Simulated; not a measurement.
Basis sets compared for [W(SCN)(CO)5]- (WC₆SNO₅⁻). Total charge -1; singlet. Geometry PBE-D4/def2-SVP. The program on 4 threads of Arm Neoverse V1 on a shared host; times are rough, and most runs start from earlier orbitals.

| atom | x (Å) | y (Å) | z (Å) |
| --- | --- | --- | --- |
| W1 | 0.428 | -0.096 | 0.074 |
| S2 | -1.738 | -1.469 | -0.617 |
| C3 | -2.950 | -0.301 | -0.673 |
| N4 | -3.837 | 0.484 | -0.727 |
| C5 | 2.058 | 0.918 | 0.592 |
| O6 | 3.019 | 1.526 | 0.899 |
| C7 | -0.697 | 0.827 | 1.542 |
| O8 | -1.327 | 1.335 | 2.378 |
| C9 | 1.460 | -1.077 | -1.407 |
| O10 | 2.050 | -1.635 | -2.246 |
| C11 | -0.125 | 1.364 | -1.282 |
| O12 | -0.426 | 2.180 | -2.055 |
| C13 | 0.904 | -1.601 | 1.388 |
| O14 | 1.182 | -2.455 | 2.134 |

In the def2 sets W takes a core potential; there is no spin–orbit coupling.

```
            level  functions  energy (Eh)  HOMO (eV)  LUMO (eV)  wall time
 PBE-D4/def2-SVPD        317   -1123.6779      -1.77       0.39       13 s
PBE0-D4/def2-SVPD        317   -1123.5885      -2.69       1.14       23 s
```

(1) Estimate the rows for PBE-D4/def2-TZVPD (with forces), PBE0-D4/def2-TZVPD.

## Answers

(1) 
```
                          level  functions  energy (Eh)  HOMO (eV)  LUMO (eV)  wall time
PBE-D4/def2-TZVPD (with forces)        548   -1124.5554      -1.72       0.48       31 s
             PBE0-D4/def2-TZVPD        548   -1124.4714      -2.62       1.23       61 s
```
